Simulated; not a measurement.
Saddle point of CH₇ClSi₂, closed shell (CH₇ClSi₂ ([CH3][SiH]([SiH3])[Cl]) → SiH₃Cl ([SiH3][Cl]) + CH₄Si ([CH3][SiH]) (still joined by a long Si–Cl bond); bonds formed: Si1–Cl3; bonds broken: Si1–Si2; bonds weakened to dative contacts: Si2–Cl3), PBE0-D4/def2-TZVP structure:

Si1  (1.462, 1.543, 0.047)
Si2  (-0.176, -0.525, -0.806)
Cl3  (-0.685, 1.586, 0.284)
H4  (-1.201, -0.291, -1.894)
C5  (-1.144, -1.652, 0.367)
H6  (1.698, 2.874, 0.686)
H7  (1.919, 1.660, -1.352)
H8  (2.123, 0.539, 0.905)
H9  (-2.176, -1.332, 0.524)
H10  (-0.647, -1.756, 1.334)
H11  (-1.173, -2.646, -0.095)
(Å)

Energies are electronic, without zero-point energy. Barriers and step energies count from the start structure reached by relaxing down the imaginary mode; all methods use the PBE0-D4 structures, on which another method's saddle can fall below an end. Program: an electronic-structure code. Basis: def2-TZVPP, with def2-QZVPP for the basis limit. Cores are frozen in the correlated methods. B3LYP uses VWN-RPA correlation. Extrapolation: Hartree–Fock as exp(−7.88 √X), correlation as X^−2.97.

```
      method  barrier (eV)  step energy (eV)
       SPW92         2.111             2.159
      PBE-D4         2.131             2.148
     BLYP-D4         2.126             2.056
   r2SCAN-D4             ?             2.319
      B97M-V         2.334             2.292
     PBE0-D4         2.281             2.268
    B3LYP-D4         2.260             2.171
  r2SCAN0-D4         2.381             2.357
    BHLYP-D4         2.417             2.286
CAM-B3LYP-D4         2.374             2.258
     wB97X-V         2.411             2.325
     wB97M-V         2.203             2.106
      B2PLYP         2.335             2.235
    PBE-QIDH         2.393             2.344
  RPA on PBE             ?             2.119
          HF         2.661             2.410
         MP2             ?             2.269
        CCSD         2.390             2.251
     CCSD(T)         2.329             2.221
```

Fill in the withheld barriers. (Judge from chemistry; the value comes from the calculation.)

By the calculation: r2SCAN-D4 2.318; RPA on PBE 2.227; MP2 2.355 eV. Each is the energy of the saddle less that of the start structure, by the same method.

For comparison, the barrier by CCSD(T) at an estimated basis limit (MP2 extrapolated from triple and quadruple zeta, plus CCSD(T) − MP2 in triple zeta) is 2.333 eV.

No T1 diagnostic of these runs exceeds 0.012.

Losses and insertions of silylenes and their heavier kin drive the gas-phase chemistry of silicon and germanium vapour deposition.

Labels in which every atom is bracketed show which atoms are joined, not bond orders.

For scale, one of the runs: CCSD(T)/def2-TZVPP, 255 basis functions (an equivalent command: `dft run in.yaml --threads 4`). Hardware: 4 CPU threads, shared host. Wall time 110 s; peak host memory 5.1 GiB.
